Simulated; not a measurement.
Reactions of Cl$_{2}$FGeH$_{3}$Si (`F[SiH](Cl)[GeH2][Cl]`).

Computed with an electronic-structure code on PBE0-D4/def2-TZVP structures; ΔE is electronic, products minus reactants. CCSD(T)/CBS is the MP2 limit (def2-TZVPP, def2-QZVPP) plus CCSD(T) − MP2 in def2-TZVPP, frozen cores. This one scheme is used for every species. Functionals use def2-TZVPP. For Ge outer-core shells are correlated without core-valence functions, which leaves a few kJ/mol of doubt a bond. Scalar relativity is left out up to krypton. Each species was taken in one conformer, which may not be the lowest. Close contacts that the SMILES don't draw, and that count in the energies: S···B 2.11 Å in `BCS[SiH](F)Cl`.

```
                                                                              reaction  ωB97X-V (kJ/mol)  PBE0-D4 (kJ/mol)  B2PLYP (kJ/mol)  r2SCAN-D4 (kJ/mol)  CCSD(T)/CBS(def2) (kJ/mol)
                                    `F[SiH](Cl)[GeH2][Cl]` → `[GeH2]` + `F[SiH](Cl)Cl`               151               158              136                 158                         143
`F[SiH](Cl)[GeH2][Cl]` + `[NH2][GeH2][Cl]` → `F[SiH](Cl)[NH][GeH2][Cl]` + `[Cl][GeH3]`               -74               -64              -73                 -69                         -76
                        `F[SiH](Cl)[GeH2][Cl]` + NH₃ → `[NH2][GeH2][Cl]` + `F[SiH2]Cl`               -12                 0              -16                  -7                         -11
                                  `F[SiH](Cl)[GeH2][Cl]` → `[Cl][GeH2][Cl]` + `F[SiH]`               247               255              231                 262                         242
          `F[SiH](Cl)[GeH2][Cl]` + `OC(F)(F)F` → `FC(F)(F)[O][GeH2][Cl]` + `F[SiH2]Cl`               -33               -16              -34                 -26                         -30
                       `F[SiH](Cl)[GeH2][Cl]` + `BCS` → `BCS[SiH](F)Cl` + `[Cl][GeH3]`               -81               -91              -80                 -95                         -88
                                `F[SiH](Cl)[GeH2][Cl]` + H₂ → `F[SiH](Cl)[GeH3]` + HCl                47                47               46                  50                          46
                                        `F[SiH](Cl)[GeH2][Cl]` → `F[Si](Cl)(Cl)[GeH3]`               -37               -39              -35                 -42                         -40
                        `F[SiH](Cl)[GeH2][Cl]` + BH₃ → `[BH2][GeH2][Cl]` + `F[SiH2]Cl`                10                13                8                  10                           8
                           `F[SiH](Cl)[GeH2][Cl]` + H₂O → `O[SiH](Cl)[GeH2][Cl]` + H–F                31                27               33                  30                          29
```

Largest T1 diagnostic: 0.015, for `F[SiH]`.

Wall-clock times of runs on species here (2 to 11 atoms): PBE0-D4/def2-TZVPP single point (23 runs), 0.05 to 6 s each on 2 to 4 threads, plus one NVIDIA H100 GPU for 2 of the runs; wB97X-V/def2-TZVPP single point (23 runs), 0.15 to 13 s each on 2 to 4 threads, plus one NVIDIA H100 GPU for 2 of the runs; MP2/def2-QZVPP single point (14 runs), 3.9 to 35 s each on 2 to 4 threads, plus one NVIDIA H100 GPU for 2 of the runs; PBE0-D4/def2-TZVP vibrational analysis (20 runs), 0.15 s to 4.2 min each on 2 to 4 threads. They ran on various AMD EPYC, Arm Neoverse and Intel Xeon processors (where recorded). Some hosts and some GPUs were shared, so the times are rough. The program was a development build.
